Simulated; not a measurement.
Values are calculated unless marked as measured or tabulated.
Task: Successive ionisation energies (eV) of one element, from differences of total energies of ions in their ground configurations, starting at charge 68: 8147.7, 8322.6, 8498.3, 8674.7, 8851.4, 9730.0, 9886.0. Level of theory: scalar-relativistic Kohn-Sham, PBE, spin-polarised, spherical densities, finite nucleus; open shells are filled with parallel spins first (spin-orbit coupling, left out, can overturn this in heavy ions); Fermi nuclear charge, rms radius 5.6995 fm (a radial shooting solver on a logarithmic mesh with Libxc functionals). Which element is it?

Result: Protactinium (Z = 91). The first species listed is Pa68+ in [Ar] 3d5, the last Pa74+ in [Ne] 3s2 3p5.

Cost: 8 timed runs behind this took 0.1 to 2.6 s of wall time each (median 0.11 s), on one thread (processor not recorded).
